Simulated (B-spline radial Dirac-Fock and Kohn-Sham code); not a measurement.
# Electron momentum distribution of Mt⁸⁶⁺: Compton profiles

System: Mt⁸⁶⁺, configuration [Ar] 3d5 (predicted ground configuration).

Level of theory: the impulse approximation on Dirac-Fock densities; a radial atomic solver. pz is in atomic units of momentum; subshell profiles are per electron, for a selection of subshells; open shells are spread over both j values by their weights.

```
 pz   J total   J 2p1/2   J 3p1/2   J 3p3/2   J 3d5/2
  0    0.4618   0.00935    0.0246    0.0286    0.0191
1.2    0.4606   0.00935    0.0246    0.0286    0.0191
1.4    0.4602   0.00935    0.0246    0.0286    0.0191
1.6    0.4597   0.00935    0.0246    0.0286    0.0191
1.8    0.4591   0.00935    0.0246    0.0286    0.0191
  2    0.4585   0.00935    0.0246    0.0286    0.0191
2.5    0.4566   0.00935    0.0246    0.0286    0.0191
  3    0.4542   0.00935    0.0246    0.0285    0.0191
  4    0.4483   0.00935    0.0245    0.0284    0.0191
  5    0.4405   0.00934    0.0244    0.0281    0.0191
  7    0.4198   0.00934    0.0238    0.0269    0.0191
 10    0.3769   0.00930    0.0218    0.0233    0.0188
 15    0.2895   0.00914    0.0158    0.0142    0.0169
 20    0.2097   0.00879   0.00911   0.00643    0.0132
 30    0.1129   0.00750   0.00201   0.00160   0.00564
 40   0.06644   0.00578  0.000931   0.00145   0.00189
 60   0.02643   0.00287  0.000777  0.000716  0.000204
100  0.007328  0.000647  0.000212  8.12e-05  5.29e-06
```

J(0) = 0.4618. The 3p3/2 subshell gives the largest part, 25 %.

Mean momentum ⟨p⟩ by subshell (a.u.): 1s1/2 163, 2s1/2 57.8, 2p1/2 73.7, 2p3/2 51.0, 3s1/2 28.5, 3p1/2 33.6, 3p3/2 27.1, 3d3/2 32.2, 3d5/2 30.6.

Values without a named source are computed, but for edge energies of neutral atoms, which are taken from tables.
